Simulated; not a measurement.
Ra83+, configuration [He] 2s2 2p1 (the NIST ground configuration). All-electron calculation, scalar-relativistic Kohn-Sham, PBEsol, spin-polarised, spherical densities, finite nucleus; open shells are filled with parallel spins first (spin-orbit coupling, left out, can overturn this in heavy ions); Fermi nuclear charge, rms radius 5.7211 fm. Program: a radial shooting solver on a logarithmic mesh with Libxc functionals.

Unscreened Slater integrals over Kohn-Sham orbitals (cm^-1). They are taken over the spin-up orbitals.

integral,value
"F0(2p,2p)",3705500
"F2(2p,2p)",1751700
"F0(2p,2s)",3488200
"G1(2p,2s)",2008200
"F0(2p,1s)",5050800
"G1(2p,1s)",989830
"F0(2s,2s)",3357500
"F0(2s,1s)",4791600
"G0(2s,1s)",522980
"F0(1s,1s)",1.4469e+07

Derived for the open shells (J is the average intra-shell exchange parameter used in DFT+U). 2p: J = F2/5 = 350300 cm^-1.

Run time: the run behind this needed 0.06 s of wall time on one thread (processor not recorded).
